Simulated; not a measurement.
Consider the formal exchange of groups at the Se–C bond: `NC(S)[SeH]` + `OCF` → `OC(F)[SeH]` + `NCS`.

Isolated molecules relaxed with PBE0-D4/def2-TZVP; ΔE leaves out vibrations. CCSD(T)/CBS is the MP2 limit (def2-TZVPP, def2-QZVPP) plus CCSD(T) − MP2 in def2-TZVPP, frozen cores. Functionals use def2-TZVPP. B3LYP here is the variant with VWN-RPA as its local correlation; programs differ in this. HSE06 is defined as in plane-wave codes. For Se outer-core shells are correlated without core-valence functions, which leaves a few kJ/mol of doubt a bond. Scalar relativity is left out up to krypton. Each species was taken in one conformer, which may not be the lowest.

```json
{"level": "LDA (SPW92)", "ΔE (kcal/mol)": "1.6", "difference from CCSD(T)/CBS": "-1.2"}
{"level": "PBE-D4", "ΔE (kcal/mol)": "2.1", "difference from CCSD(T)/CBS": "-0.7"}
{"level": "B97M-V", "ΔE (kcal/mol)": "1.4", "difference from CCSD(T)/CBS": "-1.4"}
{"level": "PBE0-D4", "ΔE (kcal/mol)": "2.1", "difference from CCSD(T)/CBS": "-0.7"}
{"level": "B3LYP-D4", "ΔE (kcal/mol)": "2.6", "difference from CCSD(T)/CBS": "-0.2"}
{"level": "r2SCANh-D4", "ΔE (kcal/mol)": "1.7", "difference from CCSD(T)/CBS": "-1.1"}
{"level": "r2SCAN0-D4", "ΔE (kcal/mol)": "1.8", "difference from CCSD(T)/CBS": "-1.0"}
{"level": "HSE06-D4", "ΔE (kcal/mol)": "2.2", "difference from CCSD(T)/CBS": "-0.6"}
{"level": "BHLYP-D4", "ΔE (kcal/mol)": "2.6", "difference from CCSD(T)/CBS": "-0.2"}
{"level": "CAM-B3LYP-D4", "ΔE (kcal/mol)": "1.7", "difference from CCSD(T)/CBS": "-1.1"}
{"level": "ωB97X-V", "ΔE (kcal/mol)": "1.4", "difference from CCSD(T)/CBS": "-1.4"}
{"level": "ωB97M-V", "ΔE (kcal/mol)": "1.5", "difference from CCSD(T)/CBS": "-1.3"}
{"level": "B2PLYP", "ΔE (kcal/mol)": "2.2", "difference from CCSD(T)/CBS": "-0.6"}
{"level": "PBE-QIDH", "ΔE (kcal/mol)": "2.5", "difference from CCSD(T)/CBS": "-0.3"}
{"level": "PBE", "ΔE (kcal/mol)": "1.3", "difference from CCSD(T)/CBS": "-1.5"}
{"level": "revPBE", "ΔE (kcal/mol)": "1.1", "difference from CCSD(T)/CBS": "-1.7"}
{"level": "BLYP", "ΔE (kcal/mol)": "1.1", "difference from CCSD(T)/CBS": "-1.7"}
{"level": "r2SCAN", "ΔE (kcal/mol)": "1.5", "difference from CCSD(T)/CBS": "-1.3"}
{"level": "PBE0", "ΔE (kcal/mol)": "1.4", "difference from CCSD(T)/CBS": "-1.4"}
{"level": "B3LYP", "ΔE (kcal/mol)": "1.2", "difference from CCSD(T)/CBS": "-1.6"}
{"level": "r2SCANh", "ΔE (kcal/mol)": "1.5", "difference from CCSD(T)/CBS": "-1.3"}
{"level": "r2SCAN0", "ΔE (kcal/mol)": "1.6", "difference from CCSD(T)/CBS": "-1.2"}
{"level": "HSE06", "ΔE (kcal/mol)": "1.5", "difference from CCSD(T)/CBS": "-1.3"}
{"level": "BHLYP", "ΔE (kcal/mol)": "1.3", "difference from CCSD(T)/CBS": "-1.5"}
{"level": "CAM-B3LYP", "ΔE (kcal/mol)": "0.9", "difference from CCSD(T)/CBS": "-1.9"}
{"level": "LC-ωPBE", "ΔE (kcal/mol)": "0.9", "difference from CCSD(T)/CBS": "-1.9"}
{"level": "RPA@PBE/def2-TZVPP", "ΔE (kcal/mol)": "2.6", "difference from CCSD(T)/CBS": "-0.2"}
{"level": "HF/def2-SVP", "ΔE (kcal/mol)": "1.8", "difference from CCSD(T)/CBS": "-1.0"}
{"level": "MP2/def2-SVP", "ΔE (kcal/mol)": "3.9", "difference from CCSD(T)/CBS": "1.1"}
{"level": "CCSD/def2-SVP", "ΔE (kcal/mol)": "2.6", "difference from CCSD(T)/CBS": "-0.2"}
{"level": "HF/def2-TZVPP", "ΔE (kcal/mol)": "1.2", "difference from CCSD(T)/CBS": "-1.6"}
{"level": "MP2/def2-TZVPP", "ΔE (kcal/mol)": "3.9", "difference from CCSD(T)/CBS": "1.1"}
{"level": "SCS-MP2/def2-TZVPP", "ΔE (kcal/mol)": "3.4", "difference from CCSD(T)/CBS": "0.6"}
{"level": "CCSD(T)/def2-TZVPP", "ΔE (kcal/mol)": "2.6", "difference from CCSD(T)/CBS": "-0.2"}
{"level": "HF/def2-QZVPP", "ΔE (kcal/mol)": "1.1", "difference from CCSD(T)/CBS": "-1.7"}
{"level": "MP2/def2-QZVPP", "ΔE (kcal/mol)": "4.0", "difference from CCSD(T)/CBS": "1.2"}
{"level": "SCS-MP2/def2-QZVPP", "ΔE (kcal/mol)": "3.4", "difference from CCSD(T)/CBS": "0.6"}
{"level": "HF/CBS(def2)", "ΔE (kcal/mol)": "1.1", "difference from CCSD(T)/CBS": "-1.7"}
{"level": "MP2/CBS(def2)", "ΔE (kcal/mol)": "4.1", "difference from CCSD(T)/CBS": "1.3"}
{"level": "CCSD/CBS(def2)", "ΔE (kcal/mol)": "2.4", "difference from CCSD(T)/CBS": "-0.4"}
{"level": "CCSD(T)/CBS", "ΔE (kcal/mol)": "2.8", "difference from CCSD(T)/CBS": "0"}
```

Largest T1 diagnostic among the species: 0.011.

Leaving LDA and LC-ωPBE aside and taking each functional with its dispersion term where it has one, the values, not all of them listed here, spread over 1.4 kcal/mol, from B97M-V to BLYP-D4. In def2-TZVPP, CCSD(T) changes the Hartree–Fock value by +1.4 kcal/mol (the triples alone add +0.4 kcal/mol) and MP2 changes it by +2.7 kcal/mol.

CCSD(T)/CBS has its own doubt, a few kJ/mol and more with outer-core shells, so smaller differences from it don't rank the levels.

Wall-clock times of runs on species here (6 to 9 atoms): HSE06-D4/def2-TZVPP single point, 1 s on 2 threads; LC-wPBE/def2-TZVPP single point (3 runs), 1.6 to 11 s each on 2 to 4 threads; CCSD(T)/def2-SVP single point (4 runs), 0.6 to 20 s each on 2 to 4 threads; r2SCANh-D4/def2-TZVPP single point (4 runs), 1.5 to 18 s each on 2 to 4 threads; MP2/def2-QZVPP single point (4 runs), 4.3 to 69 s each on 2 to 4 threads; PBE0-D4/def2-TZVP vibrational analysis (4 runs), 24 s to 5.5 min each on 2 to 4 threads. They ran on AMD EPYC 7571 or Arm Neoverse V2 (where recorded). Some hosts were shared, and the program was a development build.
